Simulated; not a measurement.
Consider the formal exchange of groups at a Te–Al bond: `C[SiH]1[O][Al]1[TeH]` + `[CH3][AlH2]` → `[CH3][AlH][TeH]` + `C[SiH]1[O][AlH]1`.

Computed with an electronic-structure code on PBE0-D4/def2-TZVP structures; ΔE is electronic, products minus reactants. CCSD(T)/CBS adds triple-zeta CCSD(T) − MP2 to the extrapolated MP2 energy (def2 sets, frozen cores). This one scheme is used for every species. Elements past krypton have def2 core potentials. For Te outer-core shells are correlated without core-valence functions, which leaves a few kJ/mol of doubt a bond.

| species | CCSD/def2-TZVPP energy (Eh) |
| --- | --- |
| `C[SiH]1[O][Al]1[TeH]` | -914.72138 |
| `[CH3][AlH2]` | -283.00774 |
| `[CH3][AlH][TeH]` | -550.49494 |
| `C[SiH]1[O][AlH]1` | -647.23728 |

Problem. Work out ΔE.

Solution. ΔE = (-550.49494) + (-647.23728) − (-914.72138) − (-283.00774) = -0.00310 Eh = -8.1 kJ/mol. CCSD(T)/CBS gives -7.6 kJ/mol.

Largest T1 diagnostic among the species: 0.015.

Wall-clock times of runs on species here: PBE0-D4/def2-TZVP vibrational analysis (3 runs), 36 s to 2.3 min each. They ran on 2 threads of Arm Neoverse V1 or Arm Neoverse V2 (where recorded). Some shared hosts; development build.
